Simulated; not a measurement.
Species: [CpFe(C6H6)]+, charge 1, multiplicity 1, gas phase. Level: PBE-D3(BJ)/def2-TZVP // r2SCAN-D4/def2-SVP. The multiplicity was assumed; other spin states weren't computed. 1 Ha = 27.2114 eV.

```csv
state (all at the geometry of the parent),total energy (Ha)
"parent, N electrons",-1688.76297
N − 1 electrons,-1688.30693
N + 1 electrons,-1688.92250
```

The Kohn–Sham HOMO–LUMO gap of the parent is 2.99 eV, and the atom farthest from the centroid lies 2.9 Å from it.

Question: Work out the vertical ionisation energy, the vertical electron affinity and the fundamental gap. Read what the fundamental gap exceeds the Kohn–Sham gap by as a charging energy e²/C, and give C and the radius of a conducting sphere of that capacitance.

Answer: IE = E(N − 1) − E(N) = 0.45604 Ha = 12.41 eV. EA = E(N) − E(N + 1) = 0.15953 Ha = 4.34 eV. Both are measured against an electron at rest far away. Fundamental gap IE − EA = 8.07 eV. Charging energy U = 8.07 − 2.99 = 5.08 eV. C = e²/U = 0.1602 aF·eV / 5.08 eV = 0.032 aF. A sphere has C = 4πε₀R, so R = 14.40 eV·Å / U = 2.8 Å, against 2.9 Å to the farthest nucleus. The reading is a model: it holds as far as a semilocal functional adds the electron as a classical charge, and a dielectric around the species lowers U.
